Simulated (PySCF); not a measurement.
**A survey of ²⁹Si NMR shifts**

Theoretical values (PySCF 2.14): shieldings: GIAO PBE0/pcSseg-1, GFN2-xTB geometry. No solvent model, single conformer, relativity neglected, equivalent nuclei averaged.

Shieldings were converted by a linear fit to measured shifts: ²⁹Si (scatter 8.9 ppm rms, 25.8 ppm with the 6 outliers that the fit left out vs TMS, solution or neat liquid). A few per cent of atoms miss by over 2 rms, more outside the fitted compound classes.

Q: Give the ²⁹Si shifts of `ClC(Cl)[Si@@H](Cl)[SiH]1CC=CC1`, `CC#C[SiH2][Si@@H](CCl)C(Cl)Cl`, `C#C[Si@@H](F)[C@H]([SiH3])CNC`, `C=CC1([Si@@H](F)N[SiH3])CC1`.

A: 
```json
{"compound": "[Cl:1][CH:2]([Cl:3])[Si@@H:4]([Cl:5])[SiH:6]1[CH2:7][CH:8]=[CH:9][CH2:10]1", "environment": "Si4: silicon bonded to C, Cl, Si, H", "δ (ppm)": "-3.9"}
{"compound": "[Cl:1][CH:2]([Cl:3])[Si@@H:4]([Cl:5])[SiH:6]1[CH2:7][CH:8]=[CH:9][CH2:10]1", "environment": "Si6: silicon bonded to 2 C, Si, H, in a 5-membered ring", "δ (ppm)": "-35.9"}
{"compound": "[CH3:1][C:2]#[C:3][SiH2:4][Si@@H:5]([CH2:6][Cl:7])[CH:8]([Cl:9])[Cl:10]", "environment": "Si5: silicon bonded to 2 C, Si, H", "δ (ppm)": "-27.6"}
{"compound": "[CH3:1][C:2]#[C:3][SiH2:4][Si@@H:5]([CH2:6][Cl:7])[CH:8]([Cl:9])[Cl:10]", "environment": "Si4: silicon bonded to C, Si, 2 H", "δ (ppm)": "-91.0"}
{"compound": "[CH:1]#[C:2][Si@@H:3]([F:4])[C@H:5]([SiH3:6])[CH2:7][NH:8][CH3:9]", "environment": "Si3: silicon bonded to 2 C, F, H", "δ (ppm)": "-18.4"}
{"compound": "[CH:1]#[C:2][Si@@H:3]([F:4])[C@H:5]([SiH3:6])[CH2:7][NH:8][CH3:9]", "environment": "Si6: silicon bonded to C, 3 H", "δ (ppm)": "-71.7"}
{"compound": "[CH2:1]=[CH:2][C:3]1([Si@@H:4]([F:5])[NH:6][SiH3:7])[CH2:8][CH2:9]1", "environment": "Si4: silicon bonded to C, F, N, H", "δ (ppm)": "-8.5"}
{"compound": "[CH2:1]=[CH:2][C:3]1([Si@@H:4]([F:5])[NH:6][SiH3:7])[CH2:8][CH2:9]1", "environment": "Si7: silicon bonded to N, 3 H", "δ (ppm)": "-57.4"}
```

Q: Match the shifts 21.6, -10.0, -27.8, -38.4, -47.2, -86.6 ppm to `CN[Si@@H]1C=CCO1`, `C[Si]1(C)C[C@@H](S)CO1`, `C=C(C)[SiH2]NC=O`, `Cl[SiH2]/C=C/CC1CC1`, `O=C([SiH3])C1CNC1`, `C[SiH2][C@@H](F)Cl`.

A: 21.6: C[Si]1(C)C[C@@H](S)CO1 (silicon bonded to 3 C, O, in a 5-membered ring); -10.0: CN[Si@@H]1C=CCO1 (silicon bonded to C, N, O, H, in a 5-membered ring); -27.8: Cl[SiH2]/C=C/CC1CC1 (silicon bonded to C, Cl, 2 H); -38.4: C[SiH2][C@@H](F)Cl (silicon bonded to 2 C, 2 H); -47.2: C=C(C)[SiH2]NC=O (silicon bonded to C, N, 2 H); -86.6: O=C([SiH3])C1CNC1 (silicon bonded to C, 3 H).

Timing: 10 timed runs behind this (PBE0/pcSseg-1 NMR shielding; inputs of 11 to 21 atoms) took 16 s to 2.5 min of wall time each (median 64 s), on one thread of various Arm Neoverse and Intel Xeon processors. The hosts were shared with other jobs.
